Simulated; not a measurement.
`C[O][In]([OH])[O]C(C)C`, charge 0, multiplicity 1.

(1) Give a relaxed structure at PBE0-D4/def2-TZVP. (Best estimate.)

Results:

(1) The program gave:
Z-matrix (Å, degrees):
```
C
O 1 1.407
H 1 1.098 2 112.7
H 1 1.097 2 112.8 3 -122.2
H 1 1.095 2 108.1 3 118.9
In 2 1.974 1 122.1 3 62.8
O 6 1.974 2 119.4 1 0.3
O 6 1.977 2 117.5 1 -179.7
C 7 1.414 6 119.9 2 179.5
H 8 0.961 6 111.8 2 -0.0
C 9 1.517 7 111.4 6 62.8
C 9 1.517 7 111.4 6 -62.8
H 9 1.099 7 105.0 6 -180.0
H 11 1.097 9 110.4 7 -66.6
H 11 1.093 9 111.4 7 174.2
H 11 1.092 9 110.4 7 53.7
H 12 1.093 9 111.4 7 -174.1
H 12 1.092 9 110.4 7 -53.7
H 12 1.097 9 110.4 7 66.7
```
Point group Cs.
This is one stationary point; other conformers may exist.

Wall time of a run on this molecule (19 atoms): PBE0-D4/def2-TZVP relaxation, 35 s. It ran on one NVIDIA H100 GPU, with 4 threads (processor not recorded). The GPU was shared, so the time is rough. The program was a development build.
